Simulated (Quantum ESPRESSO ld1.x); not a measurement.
Md68+, 33 electrons, occupied as [Ar] 3d10 4s2 4p3. Calculated with ld1.x of Quantum ESPRESSO 7.5: Dirac Kohn-Sham, relativistic LDA (MacDonald-Vosko exchange, VWN5 correlation), spin-unpolarised, spherical densities, point nucleus; open shells fill j = l - 1/2 first.

Unscreened Slater integrals over Kohn-Sham orbitals (eV). Large and small components are both included.

F0(4p3/2,4p3/2): 89.933
F2(4p3/2,4p3/2): 45.991
F0(4p3/2,4p1/2): 94.384
G2(4p3/2,4p1/2): 44.133
F0(4p3/2,4s1/2): 93.419
G1(4p3/2,4s1/2): 59.786
F0(4p3/2,3d5/2): 113.73
F2(4p3/2,3d5/2): 33.830
G1(4p3/2,3d5/2): 10.718
G3(4p3/2,3d5/2): 11.003
F0(4p1/2,4p1/2): 100.05
F0(4p1/2,4s1/2): 98.755
G1(4p1/2,4s1/2): 64.401
F0(4p1/2,3d5/2): 123.73
G3(4p1/2,3d5/2): 13.067
F0(4s1/2,4s1/2): 97.635
F0(4s1/2,3d5/2): 120.96
G2(4s1/2,3d5/2): 12.386
F0(3d5/2,3d5/2): 201.65
F2(3d5/2,3d5/2): 103.93
F4(3d5/2,3d5/2): 67.154

Timing: the run behind this took 0.64 s on one thread of Intel Xeon at 2.6 GHz. The host was shared, so the time is rough.
